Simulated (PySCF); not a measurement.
## Finite-field polarisability of W⁺ (tungsten, charge +1)

[Xe] 4f14 5d4 6s1, high-spin 6D determinant. Computed with PySCF 2.14 in def2-QZVPPD with the def2 core potential (60 electrons) (7s6p4d3f2g, 84 functions), with a scalar-relativistic core potential. Frozen: 5s2 5p6. Energy changes in a uniform field (μhartree):

| axis | F (au) | HF | MP2 | CCSD | CCSD(T) |
| --- | --- | --- | --- | --- | --- |
| x | 0.0021 | -95.739 | -88.601 | -89.398 | -89.204 |
| x | 0.0042 | -382.018 | -353.923 | -357.230 | -356.446 |
| z | 0.0021 | -99.345 | -93.212 | -94.018 | -93.921 |
| z | 0.0042 | -397.293 | -372.810 | -376.019 | -375.635 |

By symmetry the remaining axis equals x.

Derive α along x at CCSD(T) from the two fields.

With ΔE = −αF²/2 − γF⁴/24, α = −(16 ΔE(F) − ΔE(2F))/(6F²) = 40.47 bohr³.

And the mean polarisability at each level?

The components xx, yy, zz at CCSD(T) are 40.47, 40.47, 42.60, the third axis being equal by symmetry to one of the two computed. Means: HF 43.99, MP2 40.89, CCSD 41.25, CCSD(T) 41.18 bohr³.

Spin-orbit coupling, absent here, splits the open shell strongly.
